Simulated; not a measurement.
Reactions of CH$_{5}$NOS$_{2}$, SMILES `NC(O)SS`.

Isolated molecules relaxed with PBE0-D4/def2-TZVP; ΔE leaves out vibrations. CCSD(T)/CBS adds triple-zeta CCSD(T) − MP2 to the extrapolated MP2 energy (def2 sets, frozen cores). This one scheme is used for every species, atoms too. Functionals use def2-TZVPP. Open shells (•) are unrestricted, without spin–orbit coupling. Spin–orbit coupling would lower the free atoms: a little for C, O, S. One conformer a species, not always the lowest.

| reaction | B2PLYP (kcal/mol) |
| --- | --- |
| `NC(O)SS` + `[SiH3]S` → `NC(O)S[SiH3]` + `SS` | 4.5 |
| `NC(O)SS` → C• + 5 H• + N• + O• + 2 S• | 797.3 |
| `NC(O)SS` + CH₃OH → `COC(N)O` + `SS` | -1.0 |
| `NC(O)SS` + H₂ → `NCSS` + H₂O | -19.4 |

(1) Give the CCSD(T)/CBS values in the same order. (Best estimate.)

Largest T1 diagnostic: 0.012, for `NC(O)SS`.

Results:

(1) Computed: 4.4, 811.6, 0.2, -19.6 kcal/mol.

Wall-clock times of runs on species here: PBE0-D4/def2-TZVP vibrational analysis (7 runs), 0.15 s to 6.7 min each. They ran on 2 to 4 threads of Arm Neoverse V2 (where recorded). Some shared hosts; development build.
